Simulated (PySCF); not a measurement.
NICS in rings of unrelated molecules.

NICS is the negative of the GIAO shielding at a point without a nucleus: at the ring centre (0) and 1 Å above and below it (1); zz is the component along the ring normal. Level: GIAO PBE0/pcSseg-1 (PySCF, non-relativistic, gas phase) on the GFN2-xTB geometries, one conformer each. Atom numbers follow the mapped SMILES.

Problem. Order these rings by mean NICS(1)zz, lowest (most negative) first (ppm).
A. ring C3–C4–C5–C7–C8–P9 in `[CH3:1][O:2][c:3]1[cH:4][c:5]([Cl:6])[cH:7][cH:8][p:9]1`
B. ring C2–C3–C4 in `[CH2:1]=[C:2]1[CH2:3][C@@:4]1([CH2:5][Cl:6])[CH2:7][CH2:8][CH3:9]`
C. ring C2–C3–O4–Si5–O6–C7 in `[CH3:1][C@@H:2]1[CH2:3][O:4][SiH2:5][O:6][C@@H:7]1[C:8]([F:9])([F:10])[F:11]`
D. ring C2–C3–C4–C5–N6–N8 in `[CH3:1][C@@H:2]1[CH2:3][CH2:4][CH2:5][N:6]([CH3:7])[N:8]1[SiH3:9]`
E. ring C7–C8–C9–C10 in `[F:1][SiH2:2][C:3]#[C:4][C@H:5]([SiH3:6])[CH:7]1[CH2:8][CH2:9][CH2:10]1`
F. ring C6–C7–C8 in `[O:1]=[S:2](=[O:3])([OH:4])[CH:5]=[C:6]1[CH2:7][CH2:8]1`
G. ring N5–N6–C7–C8–N10 in `[CH3:1][Si:2]([CH3:3])([CH3:4])[n:5]1[n:6][cH:7][c:8]([F:9])[n:10]1`

Solution. G (-30.8), A (-24.4), F (-19.1), B (-18.0), C (-0.6), D (2.4), E (4.9).

```json
{"SMILES": "C[Si](C)(C)n1ncc(F)n1", "ring": "5-membered ring with 3 N; formal bonds all aromatic", "NICS(0)": "-13.3", "NICS(1)": "-12.7", "NICS(1)zz": "-30.8", "HOMA": "0.97", "rms pucker (Å)": "0.00", "ring atoms with four or more neighbours": "0"}
{"SMILES": "COc1cc(Cl)ccp1", "ring": "6-membered ring with P; formal bonds all aromatic", "NICS(0)": "-9.0", "NICS(1)": "-10.3", "NICS(1)zz": "-24.4", "HOMA": "0.89", "rms pucker (Å)": "0.00", "ring atoms with four or more neighbours": "0"}
{"SMILES": "O=S(=O)(O)C=C1CC1", "ring": "3-membered carbocycle; formal bonds all single", "NICS(0)": "-30.7", "NICS(1)": "-7.8", "NICS(1)zz": "-19.1", "HOMA": "–", "rms pucker (Å)": "0.00", "ring atoms with four or more neighbours": "2"}
{"SMILES": "C=C1C[C@@]1(CCl)CCC", "ring": "3-membered carbocycle; formal bonds all single", "NICS(0)": "-31.1", "NICS(1)": "-7.6", "NICS(1)zz": "-18.0", "HOMA": "–", "rms pucker (Å)": "0.00", "ring atoms with four or more neighbours": "2"}
{"SMILES": "C[C@@H]1CO[SiH2]O[C@@H]1C(F)(F)F", "ring": "6-membered ring with 2 O and Si; formal bonds all single", "NICS(0)": "-1.9", "NICS(1)": "-1.0", "NICS(1)zz": "-0.6", "HOMA": "–", "rms pucker (Å)": "0.18", "ring atoms with four or more neighbours": "4"}
{"SMILES": "C[C@@H]1CCCN(C)N1[SiH3]", "ring": "6-membered ring with 2 N; formal bonds all single", "NICS(0)": "-1.1", "NICS(1)": "-1.5", "NICS(1)zz": "2.4", "HOMA": "–", "rms pucker (Å)": "0.22", "ring atoms with four or more neighbours": "4"}
{"SMILES": "F[SiH2]C#C[C@H]([SiH3])C1CCC1", "ring": "4-membered carbocycle; formal bonds all single", "NICS(0)": "0.6", "NICS(1)": "-0.1", "NICS(1)zz": "4.9", "HOMA": "–", "rms pucker (Å)": "0.07", "ring atoms with four or more neighbours": "4"}
```

NICS(0) gives another order. The isotropic NICS(1) gives another order. HOMA uses Krygowski's 1993 parameters; it is left out where a ring has a four-coordinate atom, a triple bond, no multiple bond or a kind of bond without parameters. NICS(1) and NICS(1)zz are means over the two faces.

Cost: 7 timed runs behind this (PBE0/pcSseg-1 NMR shielding; inputs of 14 to 25 atoms) needed 19 s to 2.3 min of wall time each (median 58 s), on one thread of various Arm Neoverse and Intel Xeon processors (where recorded). Some hosts were shared with other jobs.
